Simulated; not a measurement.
Correlation energies from several functionals, in hartree. Species: O4+ [He] 2s2; Th4+ [Rn]; Hg [Hg]; Eu+ [Xe] 4f7 6s1. All-electron calculation, non-relativistic Kohn-Sham, exchange-only B88, spin-polarised, spherical densities, point nucleus. Program: a radial shooting solver on a logarithmic mesh with Libxc functionals. Every spin shell is full or empty, so the densities are truly spherical. Functionals are evaluated on that one density, not self-consistently.

| functional | O4+ | Th4+ | Hg | Eu+ |
|---|---|---|---|---|
| PW92 | -0.30769 | -9.2441 | -8.3194 | -6.1333 |
| VWN5 | -0.30911 | -9.2806 | -8.3531 | -6.1597 |
| Wigner | -0.20649 | -4.6798 | -4.3251 | -3.2307 |
| Chachiyo | -0.30176 | -9.1491 | -8.2278 | -6.0508 |
| PBE | -0.10076 | -5.4530 | -4.8996 | -3.4974 |
| PBEsol | -0.12474 | -6.0962 | -5.4849 | -3.9404 |
| P86 | -0.12115 | -6.1295 | -5.5075 | -3.9516 |
| AM05 | -0.26997 | -8.7287 | -7.8380 | -5.7451 |
| revTPSS | -0.10725 | -5.4926 | -4.9411 | -3.5328 |
| SCAN | -0.10279 | -5.4767 | -4.9425 | -3.5381 |
| B95 | -0.13213 | -6.8354 | -6.0709 | -4.3180 |

Time and hardware: 4 timed runs behind this needed 0.18 to 0.66 s of wall time each, on one thread (processor not recorded).
